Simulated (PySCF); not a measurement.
Work out the structure from these simulated measurements.

Formula: C7H13Cl.

- UV, first state: lowest singlet excitation: 6.55 eV (189 nm, f = 0.024) [TDDFT CAM-B3LYP/def2-SVPD]
- 13C NMR: chemical shifts (computed TMS as zero) by class: 145.1 (1 C), 130.5 (1 C), 55.6 (1 C), 51.2 (1 C), 17.5 (1 C), 15.7 (1 C), 11.3 (1 C) ppm [GIAO PBE0/pcSseg-1]
- XPS: Cl2p3/2 205.6, C1s 290.0, C1s 290.2, C1s 290.4, C1s 290.7, C1s 290.7, C1s 290.8, C1s 291.9, Cl1s 2828.2 eV [ΔSCF SCAN, pcX-2 on the ionised atom, pcseg-1 elsewhere, spin-free X2C, 2p3/2 from a spin–orbit splitting computed afterwards within the 2p shell]
- NMR, other nuclei: isotropic shieldings of nuclei other than C and H, by class: 870 (1 Cl) ppm [GIAO PBE0/pcSseg-1]
- 1H NMR: chemical shifts (computed TMS as zero) by class: 5.63 (1 H), 3.26 (1 H), 3.22 (1 H), 2.04 (1 H), 1.73 (3 H), 1.52 (3 H), 1.15 (3 H) ppm [GIAO PBE0/pcSseg-1]
- Valence photoelectron: vertical ionisation energy: 8.89 eV [ΔSCF CAM-B3LYP/def2-SVPD]
- Rotational structure: rotational constants A, B, C: 3.225, 0.748, 0.709 GHz [PBE0-D3(BJ)/def2-SVP]

Gas-phase values; electronic properties from PySCF, density fitting. Levels stand in brackets. Isolated species at its PBE0-D3(BJ)/def2-SVP geometry (one conformer only). Each NMR value is the plain mean over a class of atoms that symmetry, rotation or inversion makes alike.

Question: Give a SMILES that accounts for the data.

Answer: Numbering: `[CH3:1]/[CH:2]=[C:3](\[CH3:4])[C@H:5]([CH3:6])[CH2:7][Cl:8]`. Its formula, C7H13Cl, gives 1 degree of unsaturation: 0 rings and 1 π bond in the structure found. 7 carbons fall into 7 classes; from least to most shielded: fully substituted alkene carbon [C3] (145.1 ppm), alkene CH carbon [C2] (130.5 ppm), sp3 C–Cl carbon [C7] (55.6 ppm), allylic carbon [C5] (51.2 ppm), methyl carbon [C6] (17.5 ppm), allylic carbon [C1] (15.7 ppm), allylic carbon [C4] (11.3 ppm). Hydrogen classes from least to most shielded: 1 H on an alkene CH carbon, C2 (5.63 ppm), 1 H on an sp3 C–Cl carbon, C7 (3.26 ppm), 1 H on an sp3 C–Cl carbon, C7 (3.22 ppm), 1 H on an allylic carbon, C5 (2.04 ppm), 3 H on an allylic carbon, C1 (1.73 ppm), 3 H on an allylic carbon, C4 (1.52 ppm, a mean of values up to 0.9 ppm apart in this geometry), 3 H on a methyl carbon, C6 (1.15 ppm, a mean of values up to 1.1 ppm apart in this geometry). The other shieldings belong to: 870 ppm, alkyl chlorine [Cl8]. The core levels belong to: Cl2p3/2 205.6 eV, alkyl chlorine [Cl8]; C1s 290.0 eV, alkene CH carbon [C2]; C1s 290.2 eV, fully substituted alkene carbon [C3]; C1s 290.4 eV, methyl carbon [C6]; C1s 290.7 eV, allylic carbon [C4]; C1s 290.7 eV, allylic carbon [C1]; C1s 290.8 eV, allylic carbon [C5]; C1s 291.9 eV, sp3 C–Cl carbon [C7]; Cl1s 2828.2 eV, alkyl chlorine [Cl8]. The first electron is taken from the HOMO, whose largest Löwdin shares are 0.32 on the alkene CH carbon, 0.31 on the fully substituted alkene carbon, 0.07 on an allylic carbon and 0.06 on an allylic carbon. The optimised geometry has point group C1 and is an asymmetric top. Structure: `C/C=C(\C)[C@H](C)CCl`. Computed isomers that give other values at the same levels: `C[C@@H]1CCCC[C@@H]1Cl` (rotational constant A: 2.024 GHz; this holds for the one conformer computed). The assignments are read from this structure; whether some other isomer fits the data as well wasn't checked. The mirror image fits equally.

Conformer computed: `[CH3:1]/[CH:2]=[C:3](\[CH3:4])[C@H:5]([CH3:6])[CH2:7][Cl:8]`: C2–C3–C5–C6 -120°, C3–C5–C7–Cl8 -171°.

Time and hardware: 5 timed runs behind this (inputs of 21 atoms) took 77 s to 6.3 min of wall time each (median 5.3 min), on one thread (processor not recorded). For example: PBE0/pcSseg-1 NMR shielding, 77 s; PBE0-D3(BJ)/def2-SVP geometry optimisation (2 runs), 89 s to 6 min each; TDDFT CAM-B3LYP/def2-SVPD, 5.3 min. Each time covers all that its run computed.
